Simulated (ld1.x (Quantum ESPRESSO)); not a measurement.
**Hf (Z = 72): PAW pseudisation with PBEsol, scalar-relativistic reference atom.**

```
Element                 : Hf (Z = 72)
Generator               : ld1.x (Quantum ESPRESSO) 7.5
Type                    : PAW
Functional              : PBEsol
Relativity              : scalar-relativistic
Frozen core             : [Xe] 4f14
Valence charge          : 4
Reference configuration : 5d2 6s2 6p0
Partial waves           : 6s (bound): rcut 2.30, rcutus 2.45 bohr; 6s channel at 0.1 Ry: rcut 2.30, rcutus 2.45 bohr; 6p (bound, empty): rcut 3.25, rcutus 3.65 bohr; 6p channel at 3 Ry: rcut 3.25, rcutus 3.65 bohr; 5d (bound): rcut 1.30, rcutus 1.65 bohr; 5d channel at 4.8 Ry: rcut 1.30, rcutus 1.65 bohr
Local potential         : all-electron potential smoothed inside 1.35 bohr (lloc = -1)
Core correction         : Bessel-smoothed model core inside 0.80 bohr
Augmentation charge     : GAUSS, radius 1.30 bohr
```

All-electron outer shells of the reference configuration (PBEsol, scalar-relativistic, ld1.x):

| shell | level (eV) | outermost node (bohr) | outermost maximum (bohr) |
| --- | --- | --- | --- |
| 5p | -35.59 | 0.60 | 1.16 |
| 4f | -16.86 | – | 0.45 |
| 6s | -5.13 | 1.37 | 2.89 |
| 5d | -2.71 | 0.67 | 1.69 |
| 6p | -1.37 | 1.66 | 4.05 |

Does this generation succeed?

No. ld1.x (Quantum ESPRESSO) 7.5 stopped with "new_paw_hamiltonian: negative rho": the spherical valence density built from the smooth waves and the augmentation charge turned negative at some radius.

The calculation behind this lasted 0.16 s of wall time on one thread (processor not recorded).
